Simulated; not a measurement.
The numbers below are computed, except where a source is named.
The lawrencium ion Lr66+, configuration [Kr] 4d1. Level of theory: scalar-relativistic Kohn-Sham, PBE, spin-polarised, spherical densities, finite nucleus; open shells are filled with parallel spins first (spin-orbit coupling, left out, can overturn this in heavy ions); Fermi nuclear charge, rms radius 5.95 fm (estimated from 0.836 A^(1/3) + 0.57 fm) (a radial shooting solver on a logarithmic mesh with Libxc functionals).

Normalised radial functions P(r) = r R(r), r in bohr:

| r | 3d up | 4s down | 4p up |
|---|---|---|---|
| 0.0005514 | 0.0000 | 0.3339 | 0.0081 |
| 0.0006953 | 0.0001 | 0.3830 | 0.0116 |
| 0.0008839 | 0.0001 | 0.4383 | 0.0168 |
| 0.001115 | 0.0003 | 0.4954 | 0.0241 |
| 0.001417 | 0.0005 | 0.5565 | 0.0349 |
| 0.001787 | 0.0008 | 0.6148 | 0.0499 |
| 0.002272 | 0.0016 | 0.6698 | 0.0719 |
| 0.002865 | 0.0029 | 0.7114 | 0.1020 |
| 0.003642 | 0.0054 | 0.7332 | 0.1455 |
| 0.004593 | 0.0097 | 0.7219 | 0.2035 |
| 0.005839 | 0.0180 | 0.6619 | 0.2847 |
| 0.007423 | 0.0331 | 0.5365 | 0.3916 |
| 0.009362 | 0.0591 | 0.3400 | 0.5217 |
| 0.0119 | 0.1063 | 0.0543 | 0.6805 |
| 0.01501 | 0.1841 | -0.2871 | 0.8445 |
| 0.01908 | 0.3175 | -0.6610 | 0.9940 |
| 0.02406 | 0.5217 | -0.9577 | 1.0681 |
| 0.03059 | 0.8380 | -1.0703 | 0.9965 |
| 0.03858 | 1.2621 | -0.8652 | 0.7089 |
| 0.04904 | 1.8093 | -0.2683 | 0.1489 |
| 0.06185 | 2.3743 | 0.5672 | -0.5724 |
| 0.07862 | 2.8506 | 1.3351 | -1.2530 |
| 0.09915 | 3.0237 | 1.4899 | -1.4686 |
| 0.126 | 2.7621 | 0.7013 | -0.9010 |
| 0.159 | 2.1108 | -0.7470 | 0.3489 |
| 0.2021 | 1.2652 | -2.0893 | 1.7302 |
| 0.2548 | 0.5818 | -2.4151 | 2.3374 |
| 0.324 | 0.1800 | -1.7147 | 1.9069 |
| 0.4086 | 0.0369 | -0.7813 | 1.0042 |
| 0.5194 | 0.0040 | -0.2042 | 0.3123 |
| 0.655 | 0.0002 | -0.0302 | 0.0564 |
| 0.8327 | 0.0000 | -0.0019 | 0.0046 |

3d up: eigenvalue -8924.0 eV, 0 radial nodes, <r> = 0.117 bohr, 90 % of the charge inside 0.181 bohr. 4s down: eigenvalue -5632.5 eV, 3 radial nodes at r = 0.0124, 0.0531, 0.142 bohr, <r> = 0.245 bohr, 90 % of the charge inside 0.347 bohr. 4p up: eigenvalue -5008.3 eV, 2 radial nodes at r = 0.0516, 0.150 bohr, <r> = 0.261 bohr, 90 % of the charge inside 0.372 bohr.

The run behind this took 0.2 s on one thread (processor not recorded).
